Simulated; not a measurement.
Results of a calculation; reference values are marked as such.
Q: Neutral hassium, configuration [Rn] 5f14 6d6 7s2. Code: a radial shooting solver on a logarithmic mesh with Libxc functionals. Model: scalar-relativistic Kohn-Sham, r2SCAN, spin-polarised, spherical densities, finite nucleus; open shells are filled with parallel spins first (spin-orbit coupling, left out, can overturn this in heavy ions); meta-GGA in the generalised Kohn-Sham scheme; Fermi nuclear charge, rms radius 5.97 fm (estimated from 0.836 A^(1/3) + 0.57 fm). Some entries of the table are withheld. Estimate them.

| orbital | occ. | eigenvalue (eV) | <r> (bohr) |
|---|---|---|---|
| 1s down | 1 | -174301.0 | 0.01051 |
| 1s up | 1 | -174301.0 | 0.01051 |
| 2s up | 1 | -34895.60 | 0.04407 |
| 2s down | 1 | -34895.44 | 0.04407 |
| 2p up | 3 | -26883.03 | 0.04358 |
| 2p down | 3 | -26882.89 | 0.04358 |
| 3s up | 1 | -9269.578 | 0.1146 |
| 3s down | 1 | -9269.562 | 0.1146 |
| 3p up | 3 | -7114.334 | 0.1231 |
| 3p down | 3 | -7114.313 | 0.1231 |
| 3d up | 5 | -5697.782 | 0.1133 |
| 3d down | 5 | -5697.697 | 0.1133 |
| 4s up | 1 | -2596.237 | 0.2448 |
| 4s down | 1 | -2596.143 | 0.2448 |
| 4p up | 3 | -1896.255 | 0.2716 |
| 4p down | 3 | -1896.192 | 0.2716 |
| 4d up | 5 | -1354.179 | 0.2806 |
| 4d down | 5 | -1354.088 | 0.2806 |
| 4f up | 7 | -836.2320 | 0.2680 |
| 4f down | 7 | -836.1345 | 0.2679 |
| 5s up | 1 | -644.3740 | 0.4891 |
| 5s down | 1 | -644.0664 | 0.4892 |
| 5p up | 3 | -415.9753 | 0.5609 |
| 5p down | 3 | -415.7318 | 0.5610 |
| 5d up | 5 | -222.1138 | 0.6371 |
| 5d down | 5 | -221.9203 | 0.6371 |
| 6s up | 1 | -106.5779 | 1.033 |
| 6s down | 1 | -105.6148 | 1.025 |
| 6p up | 3 | -49.2068 | 1.305 |
| 6p down | 3 | -46.9381 | 1.287 |
| 5f up | 7 | -43.7245 | 0.8034 |
| 5f down | 7 | -43.2723 | 0.7982 |
| 7s up | 1 | (1) | 2.699 |
| 7s down | 1 | (2) | 2.919 |
| 6d up | 5 | -6.4087 | (3) |
| 6d down | 1 | -3.5327 | (4) |

A: 
(1) 7s up eigenvalue (eV): -8.8069
(2) 7s down eigenvalue (eV): -6.7342
(3) 6d up <r> (bohr): 2.037
(4) 6d down <r> (bohr): 2.168

Time and hardware: the calculation behind this took 0.5 s of wall time on one thread (processor not recorded).
